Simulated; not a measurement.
A set of 12 reactions (hydrogenolysis), with CCSD(T)/CBS values in kJ/mol:

```json
{"reaction": "`FC[SiH2]CI` + H₂ → `FC[SiH3]` + `CI`", "ΔE": "-14.2"}
{"reaction": "`N[SiH](F)CCl` + H₂ → `N[SiH2]CCl` + H–F", "ΔE": "133.6"}
{"reaction": "`CS[SiH]([SiH3])[CH2][InH2]` + H₂ → `CS[SiH2][SiH3]` + `[CH3][InH2]`", "ΔE": "42.2"}
{"reaction": "`[Cl][Al]1[CH2][S]1` + H₂ → `[CH2]1[AlH][S]1` + HCl", "ΔE": "131.1"}
{"reaction": "`F[CH2][AlH][SiH3]` + H₂ → `F[CH2][AlH2]` + SiH₄", "ΔE": "-11.2"}
{"reaction": "`N[SiH2][GeH2][SH]` + H₂ → `[SH][GeH3]` + `N[SiH3]`", "ΔE": "-2.0"}
{"reaction": "`CC[SiH2]PO` + H₂ → `OP[SiH3]` + `CC`", "ΔE": "-23.6"}
{"reaction": "`C[SiH2][SiH2]C=N` + H₂ → `N=C[SiH3]` + `C[SiH3]`", "ΔE": "-12.2"}
{"reaction": "`N=C([SiH3])BO` + H₂ → `N=CBO` + SiH₄", "ΔE": "-42.5"}
{"reaction": "`CCCC(C)=O` + H₂ → `CC(C)=O` + `CC`", "ΔE": "-60.5"}
{"reaction": "`C[N](C)[AlH][Cl]` + H₂ → `C[N](C)[AlH2]` + HCl", "ΔE": "151.9"}
{"reaction": "`CNBBr` + H₂ → `BBr` + CH₃NH₂", "ΔE": "132.9"}
```

Isolated molecules relaxed with PBE0-D4/def2-TZVP; ΔE leaves out vibrations. CCSD(T)/CBS is the MP2 limit (def2-TZVPP, def2-QZVPP) plus CCSD(T) − MP2 in def2-TZVPP, frozen cores. This one scheme is used for every species. DFT in def2-TZVPP. B3LYP here is the variant with VWN-RPA as its local correlation; programs differ in this. Elements past krypton have def2 core potentials. For Br, Ge, I, In outer-core shells are correlated without core-valence functions, which leaves a few kJ/mol of doubt a bond. Scalar relativity is left out up to krypton. One conformer a species, not always the lowest. Close contacts that the SMILES don't draw, and that count in the energies: In···S 2.82 Å in `CS[SiH]([SiH3])[CH2][InH2]`.

Question: Give the mean, mean absolute and largest difference (level minus CCSD(T)/CBS, kJ/mol) for: PBE-D4, PBE0-D4, B3LYP-D4, ωB97X-V, ωB97M-V, PBE, r2SCAN, PBE0, CCSD/def2-TZVPP, CCSD(T)/def2-TZVPP, HF/def2-QZVPP, MP2/def2-QZVPP, SCS-MP2/def2-QZVPP, MP2/CBS(def2). (Estimate.)

Answer: the program gave:
```csv
level,mean,mean absolute,largest
PBE-D4,2.4,6.4,14.5
PBE0-D4,-1.0,4.9,-10.0
B3LYP-D4,-2.5,3.8,-16.3
ωB97X-V,-4.5,5.0,-18.5
ωB97M-V,-2.8,4.1,-12.1
PBE,-5.2,8.4,-25.0
r2SCAN,0.2,4.8,-12.1
PBE0,-7.8,8.5,-27.0
CCSD/def2-TZVPP,-8.6,8.6,-22.3
CCSD(T)/def2-TZVPP,-3.4,3.4,-10.9
HF/def2-QZVPP,-28.2,28.7,-69.3
MP2/def2-QZVPP,4.4,4.9,8.3
SCS-MP2/def2-QZVPP,-3.0,4.2,-9.6
MP2/CBS(def2),5.9,6.3,13.1
```

The largest T1 diagnostic in the set is 0.014, for `N=CBO` (customary mark 0.02).

CCSD(T)/CBS is a level of theory with its own doubt, and the functionals carry their triple-zeta basis error, so these figures describe this set and don't rank the functionals.

Wall times of runs on species here (2 to 17 atoms): PBE-D4/def2-TZVPP single point (34 runs), 0.1 to 5.5 s each on 2 to 4 threads, plus one NVIDIA H100 GPU for 2 of the runs; wB97X-V/def2-TZVPP single point (34 runs), 0.15 to 13 s each on 2 to 4 threads, plus one NVIDIA H100 GPU for 2 of the runs; CCSD(T)/def2-QZVPP single point (9 runs), 0.15 s to 4.8 min each on 2 to 4 threads, plus one NVIDIA H100 GPU for one of the runs; PBE0-D4/def2-TZVP vibrational analysis (27 runs), 0.15 s to 5.2 min each on 2 to 4 threads. They ran on various AMD EPYC, Arm Neoverse and Intel Xeon processors (where recorded). Some hosts and some GPUs were shared, so the times are rough. The program was a development build.
